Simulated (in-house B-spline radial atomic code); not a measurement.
Ionisation energies along the 73-electron series, configuration [Xe] 4f14 5d5, as differences of self-consistent energies. Dirac energy differences include first-order Breit, QED and recoil terms. NIST's values go from ground level to ground level; the uncertainty of those that are theory runs from under 0.1 % in few-electron ions to several per cent in heavy many-electron ones. Computed with an all-electron radial atomic-structure program (B-spline basis): Dirac-Hartree-Fock, average of the configuration, finite nuclei.

For ions that NIST doesn't list, the configuration is carried over from the isoelectronic series.

```csv
ion,configuration after,ionisation energy (eV),IE/(q+1)² (eV),Breit and QED recoil part (eV),tabulated value (eV),tabulated kind,computed minus tabulated (eV)
Md28+,[Xe] 4f14 5d4,837.0,0.99525,-0.44918,828,tabulated theory,9.0
No29+,[Xe] 4f14 5d4,884.5,0.98274,-0.48762,875,tabulated theory,9.5
Lr30+,[Xe] 4f14 5d4,933.1,0.97095,-0.52791,922,tabulated theory,11.1
Rf31+,[Xe] 4f14 5d4,982.9,0.95982,-0.57008,972,tabulated theory,10.9
Db32+,[Xe] 4f14 5d4,?,?,?,?,tabulated theory,?
Sg33+,[Xe] 4f14 5d4,1085.9,0.93934,-0.66024,1073,tabulated theory,12.9
Bh34+,[Xe] 4f14 5d4,1139.1,0.9299,-0.70831,1126,tabulated theory,13.1
Hs35+,[Xe] 4f14 5d4,1193.5,0.92094,-0.75843,1180,tabulated theory,13.5
Mt36+,[Xe] 4f14 5d4,?,?,?,?,tabulated theory,?
Ds37+,[Xe] 4f14 5d4,1305.8,0.9043,-0.86501,1290,tabulated theory,15.8
Rg38+,[Xe] 4f14 5d4,1363.7,0.89657,-0.92149,-,-,-
Cn39+,[Xe] 4f14 5d4,1422.7,0.8892,-0.98017,-,-,-
Fl41+,[Xe] 4f14 5d4,1544.3,0.87543,-1.1042,-,-,-
Mc42+,[Xe] 4f14 5d4,?,?,?,-,-,-
Lv43+,[Xe] 4f14 5d4,1670.4,0.86282,-1.2373,-,-,-
Ts44+,[Xe] 4f14 5d4,1735.2,0.8569,-1.3073,-,-,-
Og45+,[Xe] 4f14 5d4,1801.2,0.85123,-1.3798,-,-,-
```

Question: Fill in the row of Db32+.

Answer: ionisation energy (eV): 1033.8; IE/(q+1)² (eV): 0.9493; Breit and QED recoil part (eV): -0.61418; tabulated value (eV): 1022; computed minus tabulated (eV): 11.8.

Question: Fill in the row of Mt36+.

Answer: ionisation energy (eV): 1249.1; IE/(q+1)² (eV): 0.91241; Breit and QED recoil part (eV): -0.81066; tabulated value (eV): 1234; computed minus tabulated (eV): 15.1.

Question: Fill in the row of Mc42+.

Answer: ionisation energy (eV): 1606.8; IE/(q+1)² (eV): 0.86898; Breit and QED recoil part (eV): -1.1696.

Where a p, d or f electron is removed, the computed value is a mean over both j, so it misses the tabulated one by a part of the spin-orbit splitting; averaging over terms and missing correlation add to the gap, relatively most at low charge.

Time and hardware: 34 timed runs behind this took 0.72 to 1.9 s of wall time each (median 1.2 s), on one thread (processor not recorded).
